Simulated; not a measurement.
Reactions of H₈O₂Si₃ (`O[SiH]([SiH3])O[SiH3]`).

Computed with an electronic-structure code on PBE0-D4/def2-TZVP structures; ΔE is electronic, products minus reactants. CCSD(T)/CBS is the MP2 limit (def2-TZVPP, def2-QZVPP) plus CCSD(T) − MP2 in def2-TZVPP, frozen cores. This one scheme is used for every species. Functionals use def2-TZVPP. def2 core potentials past Kr. For In outer-core shells are correlated without core-valence functions, which leaves a few kJ/mol of doubt a bond. Each species was taken in one conformer, which may not be the lowest.

```tsv
reaction	ωB97X-V (kcal/mol)	CCSD(T)/CBS(def2) (kcal/mol)
`O[SiH]([SiH3])O[SiH3]` + CH₃OH → `CO[SiH](O)O[SiH3]` + SiH₄	-32.0	-32.5
`O[SiH]([SiH3])O[SiH3]` → `O[SiH2]O[SiH2][SiH3]`	-1.6	-1.6
`O[SiH]([SiH3])O[SiH3]` → `O[SiH3]` + `[SiH]O[SiH3]`	52.5	50.1
`O[SiH]([SiH3])O[SiH3]` + H₂ → `[SiH3]O[SiH2][SiH3]` + H₂O	20.4	20.2
`O[SiH]([SiH3])O[SiH3]` + `C[O][In]([F])[Cl]` → `C[SiH](O)O[SiH3]` + `[F][In]([Cl])[O][SiH3]`	-51.9	-54.3
`O[SiH]([SiH3])O[SiH3]` + H₂O → `O[SiH](O)[SiH3]` + `O[SiH3]`	3.5	4.7
`O[SiH]([SiH3])O[SiH3]` → `O[SiH](O)[SiH2][SiH3]`	21.4	21.9
`O[SiH]([SiH3])O[SiH3]` → `O[SiH2][SiH2]O[SiH3]`	7.2	7.3
`O[SiH]([SiH3])O[SiH3]` + PH₃ → `O[SiH]([SiH3])P` + `O[SiH3]`	23.8	23.6
`O[SiH]([SiH3])O[SiH3]` + `N[SiH](N)[SiH3]` → `N[Si](O)([SiH3])O[SiH3]` + `N[SiH2][SiH3]`	-4.5	-4.3
```

Largest T1 diagnostic: 0.016, for `C[O][In]([F])[Cl]`.

Wall times of runs on species here: PBE0-D4/def2-TZVP vibrational analysis (14 runs), 0.15 s to 4 min each. They ran on 2 to 4 threads of AMD EPYC 7R13 or Arm Neoverse V1 (where recorded), plus one NVIDIA H100 GPU for 2 of the runs. Some shared hosts and GPUs; development build.
